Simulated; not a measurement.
Energy profile

The step: CH₆OSSi ([CH3][O][SiH2][SH]) → CH₄OSi ([CH2]1[O][SiH2]1) + H₂S; bonds formed: Si1–C4, S2–H5; bonds broken: Si1–S2, C4–H5 (atoms numbered as in the saddle structure below).

```tsv
atom	x (Å)	y (Å)	z (Å)
Si1	-0.2882	0.9297	-0.0024
S2	2.1436	0.1297	0.1431
O3	-1.7839	0.2475	-0.2366
C4	-0.8540	-0.8653	-0.3794
H5	0.7055	-0.5601	-0.1690
H6	-0.2124	1.4827	1.3614
H7	0.0865	1.7716	-1.1512
H8	2.0438	-0.2214	1.4352
H9	-0.9947	-1.6299	0.3856
H10	-0.8460	-1.2843	-1.3866
```

Electronic energies by CCSD(T) at an estimated basis limit (MP2 extrapolated from triple and quadruple zeta, plus CCSD(T) − MP2 in triple zeta), on PBE0-D4/def2-TZVP structures; CH6OSSi, closed shell; no counterpoise correction. Program: an electronic-structure code. Basis: def2-TZVPP and def2-QZVPP. Cores are frozen in the correlated methods. Extrapolation: Hartree–Fock as exp(−7.88 √X), correlation as X^−2.97.

Question: Give the profile in kcal/mol, counted from the start structure. (An estimate is asked for; the value comes from the calculation.)

Answer: By the calculation:
| point | kcal/mol |
| --- | --- |
| start structure | 0.00 |
| saddle | 81.47 |
| end structure | 58.15 |
| separated: CH4OSi (linked as [CH2]1[O][SiH2]1; Si1, O3, C4, H6, H7, H9, H10; singlet) + H2S (S2, H5, H8; singlet) | 60.84 |

T1 diagnostic: at most 0.015.

For scale, one of the runs: CCSD(T)/def2-TZVPP, 230 basis functions, launched by `dft run in.yaml --threads 4 --pin off --events-out ev --progress --plain --max-ram 9574MiB`. The run took 57 s on 4 CPU threads of an Arm Neoverse V2 (shared host), with 3.7 GiB of host memory at its peak.
